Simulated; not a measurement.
## A barrier at the coupled-cluster level

Start structure (BGeH₅F, doublet), relaxed at PBE0-D4/def2-TZVP:

```
8
angstrom
F -1.5818 -1.3743 -0.4663
B -0.6699 -0.5144 -0.9579
Ge 0.5665 0.4359 0.7948
H 0.3530 -0.9876 -1.4002
H -1.0594 0.5936 -1.2532
H -0.4213 1.1897 1.6952
H 1.5355 1.3674 0.0605
H 1.2775 -0.7101 1.5270
```

The step: BGeH₅F ([F][BH2][GeH3]) → BGeH₅F ([BH3][GeH2][F]); bonds formed: F1–Ge3, B2–H7; bonds broken: F1–B2, Ge3–H7. Basis: def2-TZVPP and def2-QZVPP; cores frozen in the correlated methods; orbitals are unrestricted. Filled d shells of the heavier atoms are correlated. The def2 sets are not built for correlating such inner shells, so the correlated values are less sure here. Extrapolation: Hartree–Fock as exp(−7.88 √X), correlation as X^−2.97. Energies below are by CCSD(T) at an estimated basis limit (MP2 extrapolated from triple and quadruple zeta, plus CCSD(T) − MP2 in triple zeta).

Question: What are the electronic barrier and the energy of the step, from the start structure to the end structure? (An estimate is asked for; the value comes from the calculation.)

Answer: The calculation gives: Barrier 1.957 eV; step energy 0.534 eV (uphill); reverse barrier, their difference, 1.423 eV. Barrier and step energy count from the start structure, the reverse barrier from the end structure.

The saddle point: One imaginary mode of 561i cm⁻¹.
```tsv
pair	start (Å)	saddle (Å)	end (Å)
F1–Ge3	3.08	1.89	1.74
B2–H7	3.07	2.01	1.24
F1–B2	1.35	2.12	3.18
Ge3–H7	1.53	1.67	2.15
```

Zero-point energy (harmonic, PBE0-D4): ZPE is 1.223 eV at the start and 1.177 eV at the saddle, so the barrier goes from 1.957 to 1.910 eV.

First-order rate constant out of the start structure at 498 K by transition-state theory, with harmonic vibrational free energies alone and no tunnelling: ΔA‡ = 2.018 eV, so k = (kB T/h) exp(−ΔA‡/kB T) ≈ 10^-7 s⁻¹ (an order of magnitude at best: rotation, the number of equivalent paths and anharmonicity are left out).

No T1 diagnostic of these runs exceeds 0.017. ⟨S²⟩ of the unrestricted Hartree–Fock references: 0.76 to 0.78 (a pure state has 0.75).

Labels in which every atom is bracketed show which atoms are joined, not bond orders.

For scale, one of the runs: CCSD(T)/def2-TZVPP, 180 basis functions, launched by `dft run in.yaml --threads 4 --pin off --events-out ev --progress --plain --max-ram 9574MiB`. Time: 2.4 min of wall clock on 4 CPU threads of an Arm Neoverse V2; the host was shared. Peak host memory: 4.7 GiB.
